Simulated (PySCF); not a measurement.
Species: In(CNMe)Et3, C₈H₁₈InN.
SMILES: `C[CH2][In](<-[C-]#[N+]C)([CH2]C)[CH2]C`

The closed-shell ground state was solved at several levels (PySCF, density fitting, gas phase). Isolated species at its PBE0-D3(BJ)/def2-SVP geometry (one conformer only). Atoms past krypton carry effective core potentials; spin–orbit coupling is left out.

| level | basis functions | HOMO (eV) | LUMO (eV) | gap (eV) | dipole (D) |
| --- | --- | --- | --- | --- | --- |
| B3LYP/def2-SVPD | 356 | -5.63 | -0.85 | 4.78 | 6.26 |
| wB97X-D/pcSseg-1 (def2-TZVP on In) | 293 | -7.59 | 1.27 | 8.86 | 6.35 |

Problem. What might PBE0/pcSseg-1 (def2-TZVP on In) (293 basis functions) give for the same quantities?

Solution. HOMO -5.80 eV, LUMO -0.52 eV, gap 5.28 eV, dipole 6.32 D.

Problem. Over all these levels, which gives the widest orbital gap and which the narrowest?

Solution. wB97X-D/pcSseg-1 (def2-TZVP on In) (range-separated hybrid) has the widest, 8.86 eV, and B3LYP/def2-SVPD (global hybrid, 20 % exact exchange) the narrowest, 4.78 eV. Functional and basis both differ between the two, so the spread mixes both effects.

Problem. How far do the dipole and the HOMO energy spread over the levels?

Solution. The dipole runs from 6.26 to 6.35 D (mean 6.31 D) and the HOMO from -7.59 to -5.63 eV.

Wall time of the runs with 28 atoms in the input: PBE0/pcSseg-1 In:def2-TZVP NMR shielding, 75 s; wB97X-D/pcSseg-1 In:def2-TZVP NMR shielding, 77 s; TDDFT B3LYP/def2-SVPD, 2 min. They ran on 2 threads of Intel Xeon Platinum 8488C. The times give a sense of scale, and aren't a controlled comparison. The hosts were shared with other jobs, which can slow a run.
